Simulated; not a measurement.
Reaction (formal exchange of groups at a C–C bond): `BCC[SiH3]` + `BC` → `BCBC` + `C[SiH3]`

Isolated molecules relaxed with PBE0-D4/def2-TZVP; ΔE leaves out vibrations. CCSD(T)/CBS is the MP2 limit (def2-TZVPP, def2-QZVPP) plus CCSD(T) − MP2 in def2-TZVPP, frozen cores. This one scheme is used for every species. One conformer a species, not always the lowest.

| species | CCSD(T)/CBS(def2) energy (Eh) |
| --- | --- |
| `BCC[SiH3]` | -395.36666 |
| `BC` | -65.83255 |
| `BCBC` | -130.49141 |
| `C[SiH3]` | -330.73916 |

**Question.** Work out ΔE.

**Answer.** ΔE = (-130.49141) + (-330.73916) − (-395.36666) − (-65.83255) = -0.03136 Eh = -82.3 kJ/mol.

Largest T1 diagnostic among the species: 0.011.

Wall times of runs on species here: CCSD(T)/def2-TZVPP single point (4 runs), 3.9 s to 8.6 min each. They ran on 2 to 4 threads of Arm Neoverse V1 or Arm Neoverse V2 (where recorded). Some shared hosts; development build.
